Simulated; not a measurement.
La4+, configuration [Kr] 4d10 5p5 5d2 (not the ground configuration).

Calculated with a radial shooting solver on a logarithmic mesh with Libxc functionals: scalar-relativistic Kohn-Sham, SCAN, spin-polarised, spherical densities, finite nucleus; open shells are filled with parallel spins first (spin-orbit coupling, left out, can overturn this in heavy ions); meta-GGA in the generalised Kohn-Sham scheme; Fermi nuclear charge, rms radius 4.855 fm.

Energy parts (eV):
total: -230976.67
kinetic: 244315.09
electron-nucleus: -556576.27
Hartree: 86800.51
exchange-correlation: -5516.00

Orbitals (lengths in bohr, moments of r in powers of bohr):
orbital  occ.  eigenvalue (eV)      <r>
1s up       1        -38859.75  0.02507
1s down     1        -38859.67  0.02507
2s up       1        -6244.406   0.1074
2s down     1        -6244.261   0.1074
2p up       3        -5597.531  0.09424
2p down     3        -5597.364  0.09424
3s up       1        -1379.924   0.2845
3s down     1        -1379.811   0.2845
3p up       3        -1171.694   0.2828
3p down     3        -1171.546   0.2828
3d up       5        -873.2893   0.2600
3d down     5        -873.0850   0.2600
4s up       1        -317.7313   0.6532
4s down     1        -317.3346   0.6537
4p up       3        -249.4768   0.6912
4p down     3        -249.1142   0.6914
4d up       5        -150.4670   0.7631
4d down     5        -150.0172   0.7618
5p up       3         -62.5164    1.681
5p down     2         -59.4953    1.671
5d up       2         -37.7345    2.109

The highest occupied level is 5d up at -37.734 eV. The spin density at the nucleus is 2.447 e/bohr^3 (1s -0.281, 2s -0.108, 3s 0.418, 4s 2.418). Summed over all electrons, <r^2> = 38.34 bohr^2, which gives a Langevin (diamagnetic) susceptibility term of -30.4 x 10^-6 cm^3/mol. The electron density at the nucleus is 3.643e+05 e/bohr^3 (large components only).

Empty levels of this run are not shown, since the potential may be unsettled where no density lies.

Cost: the run behind this took 0.21 s on one thread of Arm Neoverse V2. The host was shared with other jobs.
